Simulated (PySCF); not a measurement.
Input for PySCF:
```python
from pyscf import gto, scf, dft

mol = gto.Mole()
mol.atom = '''
    C     2.32517331    0.09994214    0.05033470
    O     1.10482066   -0.54437804    0.39359877
    C    -0.00225252    0.06041020   -0.03827659
    O    -0.04037348    1.07614926   -0.67209545
    O    -1.06015611   -0.65053184    0.35332550
    C    -2.32406787   -0.12639913   -0.03399431
    H     2.33572923    1.12457047    0.42682949
    H     3.11149818   -0.48764306    0.51637074
    H     2.45383247    0.12126973   -1.03361495
    H    -3.06483642   -0.80965771    0.37240314
    H    -2.40104093   -0.07929089   -1.12196490
    H    -2.46262854    0.87711717    0.37296294
'''
mol.basis = '6-31g'
mol.verbose = 4
mol.build()

mf = dft.RKS(mol)
mf.xc = 'tpss'
mf.kernel()
```

Task: What is the computed number of basis functions (TPSS/6-31G run with PySCF)?

Result: 66

Task: Give the HOMO energy at the level TPSS/6-31G.

Result: -6.57 eV

Task: What dipole moment does TPSS/6-31G give?

Result: 0.09 D

Task: What HOMO-LUMO gap does TPSS/6-31G give?

Result: 6.70 eV

Task: What nuclear repulsion energy does TPSS/6-31G give?

Result: 253.0432 Eh
